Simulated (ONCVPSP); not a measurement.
Pb (Z = 82): ONCV pseudisation with PBEsol, fully relativistic reference atom.

The input file (ONCVPSP 4.0.1):

```
# ATOM AND REFERENCE CONFIGURATION
# atsym  z   nc   nv     iexc    psfile
  Pb 82.00   12    3  -116133      upf
#
#   n    l    f
    1    0    2.00
    2    0    2.00
    2    1    6.00
    3    0    2.00
    3    1    6.00
    3    2   10.00
    4    0    2.00
    4    1    6.00
    4    2   10.00
    4    3   14.00
    5    0    2.00
    5    1    6.00
    5    2   10.00
    6    0    2.00
    6    1    2.00
#
# PSEUDOPOTENTIAL AND OPTIMIZATION
# lmax
    2
#
#   l,   rc,      ep,       ncon, nbas, qcut
    0    1.65    0.00    4    8    5.00
    1    2.60    0.00    4    9    2.70
    2    1.40    0.00    3    7    6.70
#
# LOCAL POTENTIAL
# lloc, lpopt,  rc(5),   dvloc0
    4    5    1.05    0.00
#
# VANDERBILT-KLEINMAN-BYLANDER PROJECTORs
# l, nproj, debl
    0    2    0.90
    1    1    1.60
    2    2    1.80
#
# MODEL CORE CHARGE
# icmod, fcfact, rcfact
    3    6.00    1.40
#
# LOG DERIVATIVE ANALYSIS
# epsh1, epsh2, depsh
   -2.00    5.00    0.02
#
# OUTPUT GRID
# rlmax, drl
    6.00    0.01
#
# TEST CONFIGURATIONS
# ncnf
    4
# nvcnf
#   n    l    f
    3
    5    2   10.00
    6    0    2.00
    6    1    1.00
#
    3
    5    2   10.00
    6    0    2.00
    6    1    0.00
#
    3
    5    2   10.00
    6    0    1.00
    6    1    0.00
#
    3
    5    2   10.00
    6    0    1.00
    6    1    3.00
#
```

Command:

```bash
oncvpspr.x < Pb.dat > Pb.out
```

Output (shortened: citation, most of the input echo, consistency checks and plot data are left out):

```
ONCVPSP  (Optimized Norm-Conservinng Vanderbilt PSeudopotential)
relativistic version 4.0.1

#   n    l    f        energy (Ha)
    1    0    2.00    -3.2321513D+03
    2    0    2.00    -5.7760203D+02
    2    1    6.00    -4.7422540D+02    -5.5466138D+02
    3    0    2.00    -1.3862570D+02
    3    1    6.00    -1.1033808D+02    -1.2828332D+02
    3    2   10.00    -8.9533800D+01    -9.3352803D+01
    4    0    2.00    -3.1367245D+01
    4    1    6.00    -2.2498397D+01    -2.6894682D+01
    4    2   10.00    -1.4397776D+01    -1.5218110D+01
    4    3   14.00    -4.7851055D+00    -4.9700195D+00
    5    0    2.00    -5.2810024D+00
    5    1    6.00    -2.9297079D+00    -3.7540099D+00
    5    2   10.00    -7.3658816D-01    -8.3172244D-01
    6    0    2.00    -4.4249413D-01
    6    1    2.00    -1.1500004D-01    -1.6963105D-01

Reference configufation results
  iterations    23
  all-electron total energy (Ha)   -2.09229431D+04

Begin loop to  construct optimized pseudo wave functions
and semi-local pseudopoentials for all angular momenta

   Wellstate for l =  0  n =  7 kap= -1
     eigenvalue =   0.4575
     asymptotic potential =   0.9575
     half-point radius =  4.6156

Calculating optimized projector #   1

 for l=   0

    Fraction of norm inside rc  0.189858
    Optimizing pswf for qcut=   5.00 a_B^-1,  ecut=  12.50 Ha

optimize: ERROR ps0norm > uunorm, code will stop
```

The run stopped because the continuity conditions at rc already need more norm inside rc than the all-electron wave has, so norm conservation cannot be met.

The run took about 0.34 s on one core of a shared server CPU.
